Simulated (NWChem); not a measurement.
System: GaH3SCl2; SMILES of its parts S.[Cl][GaH][Cl]

The following NWChem deck was run.

```
start job
memory heap 200 mb stack 900 mb global 1100 mb
geometry units angstroms noautoz
  Ga    -0.146581    -0.189880     0.642589
  H      0.102362    -0.308822     2.178897
  Cl     1.075534    -1.322336    -0.785330
  Cl    -2.146727     0.255300    -0.142762
  S      0.857717     2.140502    -0.045558
  H      1.443069     1.482730    -1.089931
  H     -0.300724     2.338112    -0.741886
end
basis spherical
  Ga library cc-pvtz
  H library cc-pvtz
  Cl library cc-pvtz
  S library cc-pvtz
end
dft
  xc b3lyp
  iterations 150
  semidirect filesize 400000000
  mulliken
end
task dft energy
```

NWChem printed, in part:

```
             Northwest Computational Chemistry Package (NWChem) 7.3.0
             --------------------------------------------------------

 C1  symmetry detected

                             Geometry "geometry" -> ""
                             -------------------------

 Output coordinates in angstroms (scale by  1.889725989 to convert to a.u.)

  No.       Tag          Charge          X              Y              Z
 ---- ---------------- ---------- -------------- -------------- --------------
    1 Ga                  31.0000    -0.32366498     0.00075351     0.61677257
    2 H                    1.0000    -0.27662450    -0.00007491     2.17694839
    3 Cl                  17.0000    -0.83898218    -1.82049572    -0.49339577
    4 Cl                  17.0000    -0.83130496     1.82432746    -0.49337389
    5 S                   16.0000     2.19002472    -0.00502956    -0.15405275
    6 H                    1.0000     1.82955832    -0.99058515    -1.02855838
    7 H                    1.0000     1.83516657     0.98263462    -1.02841144

 Effective nuclear repulsion energy (a.u.)     530.8102766368

                                 NWChem DFT Module
                                 -----------------

 Summary of "ao basis" -> "ao basis" (spherical)
 ------------------------------------------------------------------------------
       Tag                 Description            Shells   Functions and Types
 ---------------- ------------------------------  ------  ---------------------
 Ga                         cc-pvtz                 15       43   6s5p3d1f
 H                          cc-pvtz                  6       14   3s2p1d
 Cl                         cc-pvtz                 12       34   5s4p2d1f
 S                          cc-pvtz                 12       34   5s4p2d1f

            General Information
            -------------------
          SCF calculation type: DFT
          Wavefunction type:  closed shell.
          No. of atoms     :     7
          No. of electrons :    84
           Alpha electrons :    42
            Beta electrons :    42
          Charge           :     0
          Spin multiplicity:     1
          Use of symmetry is: off; symmetry adaption is: off
          Maximum number of iterations: 150
          AO basis - number of functions:   187
                     number of shells:    69
          Convergence on energy requested:  1.00D-06
          Convergence on density requested:  1.00D-05
          Convergence on gradient requested:  5.00D-04

              XC Information
              --------------
                         B3LYP Method XC Potential
                     Hartree-Fock (Exact) Exchange  0.200
                        Slater Exchange Functional  0.800 local
                    Becke 1988 Exchange Functional  0.720 non-local
              Lee-Yang-Parr Correlation Functional  0.810
                  VWN I RPA Correlation Functional  0.190 local

             Grid Information
             ----------------
          Grid used for XC integration:  medium
          Radial quadrature: Mura-Knowles
          Angular quadrature: Lebedev.
          Tag              B.-S. Rad. Rad. Pts. Rad. Cut. Ang. Pts.
          ---              ---------- --------- --------- ---------
          Ga                  1.30      112          10.0       590
          H                   0.35       45          11.0       434
          Cl                  1.00       88          11.0       590
          S                   1.00       88          10.0       590
          Grid pruning is: on
          Number of quadrature shells:   511
          Spatial weights used:  Erf1

      Superposition of Atomic Density Guess
      -------------------------------------

 Sum of atomic energies:       -3241.22236437

      Non-variational initial energy
      ------------------------------

 Total energy =   -3241.912287
 1-e energy   =   -5565.872825
 2-e energy   =    1793.150261
 HOMO         =      -0.339245
 LUMO         =       0.023290

------------------------------------------------------------
EAF file 0: "./job.aoints.0" size=456654848 bytes
------------------------------------------------------------
               write      read    awrite     aread      wait
               -----      ----    ------     -----      ----
     calls:      871         0         0         0         0
   data(b): 4.57e+08  0.00e+00  0.00e+00  0.00e+00
   time(s): 0.00e+00  0.00e+00  0.00e+00  0.00e+00  0.00e+00
rate(mb/s): 0.00e+00  0.00e+00
------------------------------------------------------------

     ---------------------------------------------
      Total Density - Mulliken Population Analysis
     ---------------------------------------------

    Atom       Charge   Shell Charges
 -----------   ------   -------------------------------------------------------
    1 Ga  31    30.12   2.00  2.00  2.00  0.28  0.63  0.13  6.00  6.01  0.01  0.68  0.17  9.60  0.47  0.10  0.05
    2 H    1     1.12   0.21  0.53  0.36  0.00  0.01  0.00
    3 Cl  17    17.53   2.00  1.88  1.20  0.20  0.66  5.82  3.09  1.13  1.55  0.00  0.01  0.00
    4 Cl  17    17.53   2.00  1.88  1.20  0.20  0.66  5.82  3.09  1.13  1.55  0.00  0.01  0.00
    5 S   16    16.20   2.00  1.89  1.12  0.18  0.60  5.81  2.47  0.81  1.26  0.04  0.02  0.00
    6 H    1     0.75   0.19  0.39  0.14  0.01  0.03  0.00
    7 H    1     0.75   0.19  0.39  0.14  0.01  0.03  0.00

   convergence    iter        energy       DeltaE   RMS-Dens  Diis-err
 ---------------- ----- ----------------- --------- --------- ---------
 d= 0,ls=0.0,diis     1  -3245.4839448500 -3.78D+03  6.16D-03  1.01D+00
 d= 0,ls=0.0,diis     2  -3245.4970128057 -1.31D-02  3.36D-03  4.49D-01
 d= 0,ls=0.0,diis     3  -3245.5465810331 -4.96D-02  1.25D-03  1.26D-01
 d= 0,ls=0.0,diis     4  -3245.5627398005 -1.62D-02  3.27D-04  5.77D-03
 d= 0,ls=0.0,diis     5  -3245.5631545858 -4.15D-04  4.95D-05  1.13D-04
  Resetting Diis
 d= 0,ls=0.0,diis     6  -3245.5631630276 -8.44D-06  8.70D-06  6.23D-06
 d= 0,ls=0.0,diis     7  -3245.5631638842 -8.57D-07  4.94D-06  4.24D-07

         Total DFT energy =    -3245.563163884167
      One electron energy =    -5566.041223867818
           Coulomb energy =     1948.120980630941
    Exchange-Corr. energy =     -158.453197284126
 Nuclear repulsion energy =      530.810276636835

 Numeric. integr. density =       83.999988497554

                       DFT Final Molecular Orbital Analysis
                       ------------------------------------

 Vector   40  Occ=2.000000D+00  E=-3.125445D-01
              MO Center= -4.2D-01,  1.6D-03, -3.2D-01, r^2= 5.2D+00
   Bfn.  Coefficient  Atom+Function         Bfn.  Coefficient  Atom+Function
  ----- ------------  ---------------      ----- ------------  ---------------
    66      0.271926  3 Cl px               100      0.272468  4 Cl px
    68      0.206600  3 Cl pz               102      0.206357  4 Cl pz
   134      0.203580  5 S  px                72      0.185874  3 Cl px
   106      0.186247  4 Cl px               140      0.139565  5 S  px
    69      0.136386  3 Cl px                74      0.136662  3 Cl pz

 Vector   41  Occ=2.000000D+00  E=-3.065098D-01
              MO Center= -8.1D-01,  3.7D-03, -4.5D-01, r^2= 4.6D+00
   Bfn.  Coefficient  Atom+Function         Bfn.  Coefficient  Atom+Function
  ----- ------------  ---------------      ----- ------------  ---------------
    67      0.290063  3 Cl py               101      0.289769  4 Cl py
    68     -0.229958  3 Cl pz               102      0.230571  4 Cl pz
    73      0.196322  3 Cl py               107      0.196118  4 Cl py
    74     -0.157970  3 Cl pz               108      0.158394  4 Cl pz
    70      0.146386  3 Cl py               104      0.146240  4 Cl py

 Vector   42  Occ=2.000000D+00  E=-3.053586D-01
              MO Center= -1.7D-01, -1.2D-03, -5.2D-02, r^2= 5.5D+00
   Bfn.  Coefficient  Atom+Function         Bfn.  Coefficient  Atom+Function
  ----- ------------  ---------------      ----- ------------  ---------------
    68      0.258298  3 Cl pz               102      0.257737  4 Cl pz
   134     -0.245686  5 S  px                74      0.178119  3 Cl pz
   108      0.177734  4 Cl pz               140     -0.176384  5 S  px
    66     -0.168845  3 Cl px               100     -0.168935  4 Cl px
    46     -0.133265  2 H  s                 71      0.129156  3 Cl pz

 Vector   43  Occ=0.000000D+00  E=-3.900830D-02
              MO Center=  1.9D+00, -4.7D-03, -3.3D-01, r^2= 3.3D+00
   Bfn.  Coefficient  Atom+Function         Bfn.  Coefficient  Atom+Function
  ----- ------------  ---------------      ----- ------------  ---------------
   141      0.870194  5 S  py               162      0.836429  6 H  s
   176     -0.835800  7 H  s                135      0.303757  5 S  py
   161      0.261266  6 H  s                175     -0.261047  7 H  s
    20      0.186581  1 Ga py               138      0.156519  5 S  py
   144      0.118397  5 S  d -1             160      0.112318  6 H  s

 Vector   44  Occ=0.000000D+00  E=-3.621405D-02
              MO Center=  5.4D-01, -5.6D-04,  2.0D-01, r^2= 5.1D+00
   Bfn.  Coefficient  Atom+Function         Bfn.  Coefficient  Atom+Function
  ----- ------------  ---------------      ----- ------------  ---------------
     5      1.054482  1 Ga s                142     -0.466492  5 S  pz
   162     -0.398730  6 H  s                176     -0.400163  7 H  s
   130      0.335293  5 S  s                 46     -0.313728  2 H  s
    16      0.282660  1 Ga px                73     -0.220519  3 Cl py
   107      0.221039  4 Cl py                19      0.211740  1 Ga px

[...]
```

Level: B3LYP/cc-pVTZ. Coordinates come from a PBE-D3(BJ)/def2-SVP optimisation. B3LYP is NWChem's, with the RPA form of VWN correlation.
